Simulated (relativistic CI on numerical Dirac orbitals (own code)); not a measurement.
# Calculated levels, Rn²⁷⁺

These numbers are calculated, not measured: Dirac-Coulomb-Breit CI, separate exchange-only KLI orbitals for each configuration, model QED (radiative potential, 1s self-energy scaled to tabulated hydrogen-like ionisation energies), unscaled Slater integrals (own radial code, finite nucleus).

Configurations in the expansion (outside the closed core [Ar] 3d10): 4s²4p⁶4d¹⁰4f¹³, 4s²4p⁶4d¹⁰4f¹²5s, 4s²4p⁶4d¹⁰4f¹¹5s², 4s²4p⁶4d⁹4f¹⁴, 4s²4p⁶4d¹⁰4f¹²5p, 4s²4p⁶4d¹⁰4f¹¹5s5p, 4s²4p⁶4d¹⁰4f¹¹5p², 4s²4p⁶4d¹⁰4f¹¹5s5d, 4s²4p⁶4d¹⁰4f¹²5d, 4s²4p⁵4d¹⁰4f¹⁴, 4s²4p⁶4d⁹4f¹²5s², 4s²4p⁶4d¹⁰4f¹²6s, 4s²4p⁶4d⁹4f¹³5p, 4s4p⁶4d¹⁰4f¹⁴, 4s²4p⁶4d¹⁰4f¹²5g, 4s²4p⁶4d⁸4f¹⁴5s. Levels of other configurations are missing.

The lowest level is 4s²4p⁶4d¹⁰4f¹³ ²F°7/2, with 100 % of that term; Hund's rules for 4s²4p⁶4d¹⁰4f¹³ give ²F° with J = 7/2, in agreement.

```csv
No.,Configuration,Term,J,E (eV),%,Landé g,Lifetime (s)
1,4s²4p⁶4d¹⁰4f¹³,²F°,7/2,0.000,100,1.139,
2,4s²4p⁶4d¹⁰4f¹³,²F°,5/2,7.251,100,0.853,3.26e-04
3,4s²4p⁶4d¹⁰4f¹²5s,⁴H,13/2,96.586,97,1.223,
4,4s²4p⁶4d¹⁰4f¹²5s,²H,11/2,97.974,55,1.099,
5,4s²4p⁶4d¹⁰4f¹²5s,⁴F,9/2,98.313,65,1.247,4.18e-05
6,4s²4p⁶4d¹⁰4f¹²5s,²G,7/2,99.172,39,1.028,9.75e-06
7,4s²4p⁶4d¹⁰4f¹²5s,²D,3/2,103.052,47,0.702,2.63e-05
8,4s²4p⁶4d¹⁰4f¹²5s,²D,5/2,103.110,47,1.195,1.43e-05
9,4s²4p⁶4d¹⁰4f¹²5s,⁴H,9/2,103.981,79,0.973,1.93e-04
10,4s²4p⁶4d¹⁰4f¹²5s,⁴H,11/2,104.180,57,1.111,2.11e-04
11,4s²4p⁶4d¹⁰4f¹²5s,⁴F,7/2,105.268,59,1.040,3.68e-05
12,4s²4p⁶4d¹⁰4f¹²5s,²G,9/2,105.850,38,1.099,1.53e-05
13,4s²4p⁶4d¹⁰4f¹²5s,⁴F,5/2,106.327,55,0.989,2.97e-05
14,4s²4p⁶4d¹⁰4f¹²5s,²F,7/2,106.510,59,1.068,3.97e-06
15,4s²4p⁶4d¹⁰4f¹²5s,⁴P,1/2,110.145,69,2.338,
16,4s²4p⁶4d¹⁰4f¹²5s,⁴P,5/2,110.267,55,1.278,1.66e-05
17,4s²4p⁶4d¹⁰4f¹²5s,⁴F,3/2,110.491,39,1.035,3.16e-05
18,4s²4p⁶4d¹⁰4f¹²5s,⁴H,7/2,111.872,55,0.783,6.55e-06
19,4s²4p⁶4d¹⁰4f¹²5s,²I,13/2,112.127,97,1.077,5.35e-04
20,4s²4p⁶4d¹⁰4f¹²5s,²I,11/2,112.168,96,0.925,5.87e-04
21,4s²4p⁶4d¹⁰4f¹²5s,²H,9/2,112.697,49,0.988,1.96e-05
22,4s²4p⁶4d¹⁰4f¹²5s,⁴P,3/2,113.093,70,1.563,1.08e-04
23,4s²4p⁶4d¹⁰4f¹²5s,²P,1/2,114.351,81,1.028,
24,4s²4p⁶4d¹⁰4f¹²5s,²D,5/2,116.951,50,1.210,5.58e-06
25,4s²4p⁶4d¹⁰4f¹²5s,²D,3/2,117.295,45,0.951,2.96e-05
26,4s²4p⁶4d¹⁰4f¹²5s,²S,1/2,127.759,76,1.963,5.09e-05
27,4s²4p⁶4d¹⁰4f¹²5p,⁴G°,11/2,154.357,61,1.202,3.14e-11
28,4s²4p⁶4d¹⁰4f¹²5p,²I°,13/2,155.110,44,1.117,3.22e-11
29,4s²4p⁶4d¹⁰4f¹²5p,²F°,7/2,156.069,32,1.192,3.15e-11
30,4s²4p⁶4d¹⁰4f¹²5p,²G°,9/2,156.563,35,1.087,3.19e-11
31,4s²4p⁶4d¹⁰4f¹²5p,²D°,3/2,160.762,42,1.002,3.15e-11
32,4s²4p⁶4d¹⁰4f¹²5p,²F°,5/2,160.976,45,0.895,3.15e-11
33,4s²4p⁶4d¹⁰4f¹²5p,⁴I°,11/2,161.631,54,0.993,3.23e-11
34,4s²4p⁶4d¹⁰4f¹²5p,⁴G°,9/2,161.822,34,1.045,3.11e-11
35,4s²4p⁶4d¹⁰4f¹²5p,⁴G°,7/2,163.062,32,1.025,3.18e-11
36,4s²4p⁶4d¹⁰4f¹²5p,²H°,9/2,163.618,31,0.995,3.13e-11
37,4s²4p⁶4d¹⁰4f¹²5p,⁴F°,5/2,163.816,40,1.133,3.11e-11
38,4s²4p⁶4d¹⁰4f¹²5p,²F°,7/2,164.518,30,1.057,3.05e-11
39,4s²4p⁶4d¹⁰4f¹²5p,⁴P°,3/2,167.994,28,1.217,3.11e-11
40,4s²4p⁶4d¹⁰4f¹²5p,⁴D°,1/2,168.336,43,0.665,3.09e-11
41,4s²4p⁶4d¹⁰4f¹²5p,⁴G°,5/2,168.470,29,1.042,3.10e-11
42,4s²4p⁶4d¹⁰4f¹²5p,⁴I°,9/2,169.495,44,0.860,3.22e-11
43,4s²4p⁶4d¹⁰4f¹²5p,²K°,13/2,169.565,74,0.969,3.25e-11
44,4s²4p⁶4d¹⁰4f¹²5p,²H°,11/2,170.115,65,1.038,3.04e-11
45,4s²4p⁶4d¹⁰4f¹²5p,⁴P°,1/2,170.618,55,1.817,3.14e-11
46,4s²4p⁶4d¹⁰4f¹²5p,²G°,7/2,171.190,40,0.910,2.94e-11
47,4s²4p⁶4d¹⁰4f¹²5p,⁴D°,3/2,171.886,49,1.231,3.04e-11
48,4s²4p⁶4d¹⁰4f¹²5p,²F°,5/2,174.870,42,1.000,3.12e-11
49,4s²4p⁶4d¹⁰4f¹²5p,²D°,3/2,175.663,36,1.116,2.98e-11
50,4s²4p⁶4d¹⁰4f¹²5p,²P°,1/2,186.486,82,0.663,2.95e-11
51,4s²4p⁶4d¹⁰4f¹²5p,⁴I°,15/2,202.329,97,1.192,5.06e-12
52,4s²4p⁶4d¹⁰4f¹¹5s²,⁴I°,15/2,203.056,88,1.180,2.04e-05
53,4s²4p⁶4d¹⁰4f¹²5p,⁴G°,11/2,203.640,47,1.172,4.98e-12
54,4s²4p⁶4d¹⁰4f¹²5p,²G°,9/2,203.660,61,1.130,4.92e-12
55,4s²4p⁶4d¹⁰4f¹²5p,⁴H°,13/2,204.981,68,1.178,4.78e-12
56,4s²4p⁶4d¹⁰4f¹²5p,²G°,9/2,205.086,45,1.176,4.90e-12
57,4s²4p⁶4d¹⁰4f¹²5p,²F°,7/2,205.435,46,1.144,4.93e-12
58,4s²4p⁶4d¹⁰4f¹²5p,²F°,5/2,205.899,44,0.993,4.84e-12
59,4s²4p⁶4d¹⁰4f¹²5p,²H°,11/2,206.247,44,1.162,4.76e-12
60,4s²4p⁶4d¹⁰4f¹¹5s²,²G°,9/2,207.194,42,1.142,4.41e-07
61,4s²4p⁶4d¹⁰4f¹¹5s²,²H°,11/2,208.156,54,1.107,9.06e-08
62,4s²4p⁶4d¹⁰4f¹²5p,²D°,5/2,209.035,44,1.115,4.93e-12
63,4s²4p⁶4d¹⁰4f¹²5p,⁴G°,7/2,209.396,53,1.035,4.97e-12
64,4s²4p⁶4d¹⁰4f¹¹5s²,⁴I°,13/2,209.562,96,1.098,1.57e-07
65,4s²4p⁶4d¹⁰4f¹¹5s²,²P°,3/2,209.614,36,1.252,7.12e-10
66,4s²4p⁶4d¹⁰4f¹²5p,⁴I°,13/2,209.689,69,1.100,5.06e-12
67,4s²4p⁶4d¹⁰4f¹²5p,²P°,3/2,209.776,34,1.093,4.92e-12
68,4s²4p⁶4d¹⁰4f¹²5p,⁴G°,9/2,210.561,35,1.052,4.93e-12
69,4s²4p⁶4d¹⁰4f¹²5p,²F°,7/2,210.800,42,1.087,4.83e-12
70,4s²4p⁶4d¹⁰4f¹²5p,⁴D°,1/2,211.599,47,0.469,4.65e-12
```

Energies count from the lowest computed level; ° marks odd parity; lifetimes are radiative, by E1, M1, E2, M2 decay to levels of this space only; some are left blank where a channel outside the calculation adds to the decay or the decay crosses a small, uncertain gap.

The mean weight of the leading LS term, summed over parents, in these 70 levels is 55 %, and that of the leading jj configuration (from the same eigenvectors) 93 %, so jj coupling describes them better and the LS labels are nominal.

At this charge transitions that keep the count of f electrons are usually good to a few per cent. Terms inside the open d or f shell come out 10 to 20 % too wide with unscaled integrals. Levels that differ in their count of f electrons can be misplaced by several ten thousand cm⁻¹, since the correlation energy of f electrons is missing or only estimated; rates across such gaps can be off by orders of magnitude.

LS names give the leading component of a level, which can be under half, so a name can repeat, a term be missing and a line seem to break the LS rules.

Timing: the calculation behind this took 2.3 s of wall time on one thread (processor not recorded).
